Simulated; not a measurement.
Polarisability of neutral uranium, [Rn] 5f3 6d1 7s2, at imaginary frequency. Method: scalar-relativistic Kohn-Sham, exchange-only LDA, spin-unpolarised, spherical densities, finite nucleus; Fermi nuclear charge, rms radius 5.8571 fm; computed with a radial shooting solver on a logarithmic mesh with Libxc functionals. Response by self-consistent Sternheimer equations with the Hartree and adiabatic exchange-only LDA kernel, the relativistic mass of each level held fixed and spin-orbit coupling left out.

w (hartree)  alpha1(iw) (bohr^3)
0.00266                    172.2
0.0143                     167.0
0.0360                     149.1
0.0697                     122.0
0.118                      89.56
0.186                      59.53
0.280                      37.61
0.413                      23.59
0.605                      14.92
0.892                      9.348
1.35                       5.581
2.12                       3.037
3.59                       1.432
6.94                      0.5219
17.5                      0.1157

Static values: alpha1 = 172.4 bohr^3 (25.55 angstrom^3; uncoupled 381.7). Recommended static value: 129 bohr^3 (Schwerdtfeger and Nagle, 2023 table).

Beside tabulated values, note that spin-unpolarised runs miss the spin-polarisation part of the exchange energy of open shells.

Run time: the calculation behind this took 2.4 s on one thread (processor not recorded).
